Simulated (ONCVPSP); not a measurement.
# Cutoff test, silicon, ONCV

- Element: Si (Z = 14)
- Generator: ONCVPSP 4.0.1
- Type: optimised norm-conserving Vanderbilt (ONCV)
- Functional: PBEsol
- Relativity: non-relativistic
- Frozen core: [He]
- Valence charge: 12
- Reference configuration: 2s2 2p6 3s1 (charge +3)
- Partial waves: 2s+3s: rc 0.75 bohr, ncon 5, nbas 8, qcut 14.8 1/bohr, 3 projectors, debl 3.7 Ha; 2p: rc 0.75 bohr, ncon 4, nbas 7, qcut 19.6 1/bohr, 2 projectors, debl 3.7 Ha; d scattering state at 0.03 Ha: rc 0.65 bohr, ncon 4, nbas 8, qcut 15.4 1/bohr, 1 projector
- Local potential: polynomial inside 0.45 bohr (lpopt 5, dvloc0 3 Ha)
- Core correction: Teter function, fcfact 2.5, rcfact 1

In the p channel the program set the typed energies aside and used -4.846, 0.250 Ha.

For each optimised wave give the share of its norm inside rc, the residual kinetic energy above qcut (Ha) and the cutoffs (Ha) for errors of 10, 1, 0.1 and 0.01 mHa per electron.

```csv
wave,norm inside rc,residual KE,10 mHa,1 mHa,0.1 mHa,0.01 mHa
2s,0.798,2.3e-04,71.6,94.6,166.3,296.2
3s,0.050,6.0e-05,47.8,81.7,104.2,178.4
s projector 3,0.010,3.0e-05,17.7,70.6,97.7,121.0
2p,0.813,1.1e-06,117.1,142.2,162.3,177.6
p projector 2,0.012,2.8e-07,75.9,112.3,141.6,164.6
d projector 1,0.007,6.5e-06,20.9,50.3,83.5,112.7
```

The occupied waves need 142 Ha and 166 Ha for 1 and 0.1 mHa. Rows with under 1 % of the norm inside rc give no meaningful cutoff.

Cost: the ONCVPSP run behind this needed 4.6 s (wall time) on one thread (processor not recorded).
